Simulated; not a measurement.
The numbers below are computed, except where a source is named.
Question: Species: the uranium ion U34+. Configuration: [Kr] 4d10 4f12. Level of theory: Dirac Kohn-Sham, PBE, spin-unpolarised, spherical densities, finite nucleus; open shells fill j = l - 1/2 first; Fermi nuclear charge, rms radius 5.8571 fm (a radial shooting solver on a logarithmic mesh with Libxc functionals). Some entries of the table are withheld. Estimate them.

| orbital | occ. | eigenvalue (hartree) | r(max) (bohr) | <r^2> (bohr^2) |
|---|---|---|---|---|
| 1s1/2 | 2 | (1) | 0.008131 | 0.0002621 |
| 2s1/2 | 2 | -834.5285 | 0.04856 | 0.003858 |
| 2p1/2 | 2 | -807.1454 | 0.03463 | 0.002654 |
| 2p3/2 | 4 | -666.3742 | 0.04356 | 0.003817 |
| 3s1/2 | 2 | -240.1143 | 0.1369 | 0.02486 |
| 3p1/2 | 2 | -227.5007 | 0.1266 | 0.02230 |
| 3p3/2 | 4 | -194.9156 | 0.1443 | 0.02835 |
| 3d3/2 | 4 | (2) | 0.1109 | 0.02124 |
| 3d5/2 | 6 | (3) | 0.1156 | 0.02285 |
| 4s1/2 | 2 | (4) | 0.3025 | 0.1120 |
| 4p1/2 | 2 | -83.17000 | (5) | (6) |
| 4p3/2 | 4 | -74.28236 | (7) | (8) |
| 4d3/2 | 4 | -65.06868 | 0.3173 | 0.1320 |
| 4d5/2 | 6 | -63.38073 | 0.3265 | 0.1393 |
| 4f5/2 | 6 | (9) | 0.2737 | 0.1246 |
| 4f7/2 | 6 | (10) | 0.2775 | 0.1277 |

Answer: 
(1) 1s1/2 eigenvalue (hartree): -4291.312
(2) 3d3/2 eigenvalue (hartree): -174.6885
(3) 3d5/2 eigenvalue (hartree): -168.0559
(4) 4s1/2 eigenvalue (hartree): -88.90954
(5) 4p1/2 r(max) (bohr): 0.2980
(6) 4p1/2 <r^2> (bohr^2): 0.1110
(7) 4p3/2 r(max) (bohr): 0.3309
(8) 4p3/2 <r^2> (bohr^2): 0.1355
(9) 4f5/2 eigenvalue (hartree): -51.39571
(10) 4f7/2 eigenvalue (hartree): -50.92937

Time and hardware: the calculation behind this took 0.09 s of wall time on one thread (processor not recorded).
